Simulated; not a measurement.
All-electron atom: the lawrencium ion Lr2+ in [Rn] 5f14 6d1 (not the ground configuration). All-electron calculation, Dirac Kohn-Sham, XLYP, spin-unpolarised, spherical densities, finite nucleus; open shells are shared between the two j in proportion to 2j + 1; Fermi nuclear charge, rms radius 5.95 fm (estimated from 0.836 A^(1/3) + 0.57 fm). Program: a radial shooting solver on a logarithmic mesh with Libxc functionals.

Unscreened Slater integrals over Kohn-Sham orbitals (eV). Large and small components are both included. Empty in this configuration: 7s1/2.

| integral | value |
|---|---|
| F0(6d5/2,6d5/2) | 9.5707 |
| F2(6d5/2,6d5/2) | 4.9890 |
| F4(6d5/2,6d5/2) | 3.2726 |
| F0(6d5/2,6d3/2) | 9.8537 |
| F2(6d5/2,6d3/2) | 5.1189 |
| G2(6d5/2,6d3/2) | 5.1032 |
| G4(6d5/2,6d3/2) | 3.3490 |
| F0(6d5/2,5f7/2) | 12.152 |
| F2(6d5/2,5f7/2) | 3.3324 |
| F4(6d5/2,5f7/2) | 1.6410 |
| G1(6d5/2,5f7/2) | 1.6275 |
| G3(6d5/2,5f7/2) | 1.2341 |
| G5(6d5/2,5f7/2) | 0.93155 |
| F0(6d5/2,5f5/2) | 12.196 |
| F2(6d5/2,5f5/2) | 3.2217 |
| F4(6d5/2,5f5/2) | 1.5562 |
| G1(6d5/2,5f5/2) | 1.4471 |
| G3(6d5/2,5f5/2) | 1.1247 |
| G5(6d5/2,5f5/2) | 0.85622 |
| F0(6d5/2,7s1/2) | 8.6174 |
| G2(6d5/2,7s1/2) | 3.7141 |
| F0(6d3/2,6d3/2) | 10.169 |
| F2(6d3/2,6d3/2) | 5.2941 |
| F0(6d3/2,5f7/2) | 12.841 |
| F2(6d3/2,5f7/2) | 3.7652 |
| G3(6d3/2,5f7/2) | 1.4931 |
| G5(6d3/2,5f7/2) | 1.1202 |
| F0(6d3/2,5f5/2) | 12.893 |
| F2(6d3/2,5f5/2) | 3.6490 |
| G1(6d3/2,5f5/2) | 1.8024 |
| G3(6d3/2,5f5/2) | 1.3688 |
| F0(6d3/2,7s1/2) | 8.7946 |
| G2(6d3/2,7s1/2) | 3.4946 |
| F0(5f7/2,5f7/2) | 24.617 |
| F2(5f7/2,5f7/2) | 12.128 |
| F4(5f7/2,5f7/2) | 7.9102 |
| F6(5f7/2,5f7/2) | 5.8084 |
| F0(5f7/2,5f5/2) | 25.025 |
| F2(5f7/2,5f5/2) | 12.345 |
| F4(5f7/2,5f5/2) | 8.0589 |
| G2(5f7/2,5f5/2) | 12.320 |
| G4(5f7/2,5f5/2) | 8.0458 |
| G6(5f7/2,5f5/2) | 5.9116 |
| F0(5f7/2,7s1/2) | 10.156 |
| G3(5f7/2,7s1/2) | 0.55679 |
| F0(5f5/2,5f5/2) | 25.452 |
| F2(5f5/2,5f5/2) | 12.585 |
| F4(5f5/2,5f5/2) | 8.2266 |
| F0(5f5/2,7s1/2) | 10.185 |
| G3(5f5/2,7s1/2) | 0.51968 |
| F0(7s1/2,7s1/2) | 8.0405 |

Timing: the calculation behind this needed 0.18 s (wall time) on one thread (processor not recorded).
